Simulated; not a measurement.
Stretching the Ga1–H2 bond in FGaH4O (SMILES O.[F][GaH2]) (multiplicity 1 held, fragments rigid). Energies count from the point at 1.557 Å.
Geometry at that point (charge 0, multiplicity 1):
```xyz
7

Ga     0.355    -0.419    -0.046
H      0.628    -1.193     1.278
H      1.267    -0.187    -1.296
F     -1.414    -0.283    -0.433
O      0.038     1.628     0.612
H     -0.908     1.600     0.386
H      0.442     2.302     0.050
```

R- and RO- levels are restricted; in cc, def2 and unpolarised 6-31G sets they are followed outwards from rest. U- levels take the lowest unrestricted solution at each point, which mixes spins at long bonds. Levels need not reach the same state.

Frozen-core correlation. Filled d and f shells under p-block atoms count as core.

Programs: an electronic-structure code. Values without a source in brackets are computed.

Q: Give the energy at R = 4.984 Å at the level R-r2SCAN/cc-pVTZ.

A: 115.8 kcal/mol

Q: What energy at R = 4.984 Å does U-CCSD/cc-pVTZ give?

A: 85.9 kcal/mol

Doubts at one or more of the structures used: a restricted determinant that unrestricted orbitals would lower (R-r2SCAN/cc-pVTZ); a spin-contaminated determinant (U-CCSD/cc-pVTZ).
